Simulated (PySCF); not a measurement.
Molfile (atoms numbered from 1):
```
C6H6FN
     RDKit          3D

 14 14  0  0  0  0  0  0  0  0999 V2000
    2.2925   -0.1892   -0.0756 N   0  0  0  0  0  0  0  0  0  0  0  0
    0.9242   -0.0650   -0.0196 C   0  0  0  0  0  0  0  0  0  0  0  0
    0.3113    1.1762   -0.2104 C   0  0  0  0  0  0  0  0  0  0  0  0
   -1.0643    1.2867   -0.2241 C   0  0  0  0  0  0  0  0  0  0  0  0
   -1.8696    0.1734   -0.0464 C   0  0  0  0  0  0  0  0  0  0  0  0
   -1.2505   -1.0477    0.1452 C   0  0  0  0  0  0  0  0  0  0  0  0
   -2.0145   -2.1487    0.3296 F   0  0  0  0  0  0  0  0  0  0  0  0
    0.1208   -1.1912    0.1632 C   0  0  0  0  0  0  0  0  0  0  0  0
    2.8331    0.6491    0.0578 H   0  0  0  0  0  0  0  0  0  0  0  0
    2.6922   -1.0252    0.3172 H   0  0  0  0  0  0  0  0  0  0  0  0
    0.9289    2.0513   -0.3501 H   0  0  0  0  0  0  0  0  0  0  0  0
   -1.5205    2.2537   -0.3716 H   0  0  0  0  0  0  0  0  0  0  0  0
   -2.9448    0.2409   -0.0534 H   0  0  0  0  0  0  0  0  0  0  0  0
    0.5606   -2.1647    0.3159 H   0  0  0  0  0  0  0  0  0  0  0  0
  1  2  1  0
  2  3  2  0
  3  4  1  0
  4  5  2  0
  5  6  1  0
  6  7  1  0
  6  8  2  0
  8  2  1  0
  1  9  1  0
  1 10  1  0
  3 11  1  0
  4 12  1  0
  5 13  1  0
  8 14  1  0
M  END
```

How the numbers were obtained: shielding tensors at PBE0/pcSseg-1 (GIAO), GFN2-xTB structure, in PySCF 2.14 (a single conformation, averaged over atoms made equivalent by symmetry, fast rotation or ring inversion, non-relativistic Hamiltonian, no solvent model).

Predict the 2D correlation tables (HSQC, COSY, HMBC).

Answers



HSQC (one-bond C–H):
| δH | δC |
| --- | --- |
| 7.35 (H12) | 136.5 (C4) |
| 6.55 (H13) | 108.9 (C5) |
| 6.42 (H11) | 111.8 (C3) |
| 6.40 (H14) | 103.8 (C8) |

COSY cross peaks (H two or three bonds apart, from the bond graph; peaks can be absent where the dihedral angle is near 90°):
| δH | δH |
| --- | --- |
| 7.35 (H12) | 6.55 (H13) |
| 7.35 (H12) | 6.42 (H11) |

HMBC (two and three bonds, from the bond graph; two-bond peaks within aromatic rings are usually weak or absent):
| δH | δC |
| --- | --- |
| 7.35 (H12) | 174.6 (C6), 153.8 (C2), 111.8 (C3), 108.9 (C5) |
| 6.55 (H13) | 174.6 (C6), 136.5 (C4), 111.8 (C3), 103.8 (C8) |
| 6.42 (H11) | 153.8 (C2), 136.5 (C4), 108.9 (C5), 103.8 (C8) |
| 6.40 (H14) | 174.6 (C6), 153.8 (C2), 111.8 (C3), 108.9 (C5) |

Referencing at the same level of theory: 1H and 13C vs TMS.

The OH or NH signal is concentration- and solvent-dependent in practice; the value given is the gas-phase one. Shifts are as computed. Against solution values, carbons near 30 ppm lie about +3 ppm off and those near 130 ppm about +5 ppm (rms about the fit 2.1 ppm; single classes can miss by 10 ppm). Of 1328 compounds with measured shifts, 309 miss one by over three times the rms of a fit or turn the order of signals round; such compounds aren't used in these exercises. Signals without a measured value on file couldn't be tested in this way; 1H shifts scatter by 0.2 ppm about their fit, and single ones miss by 0.5 ppm.

Time and hardware: the PBE0/pcSseg-1 NMR shielding run behind this (14 atoms in its input) took 18 s of wall time on one thread of Intel Xeon Platinum 8559C, with a peak memory of 0.74 GiB. The host was shared with other jobs, which can slow a run.
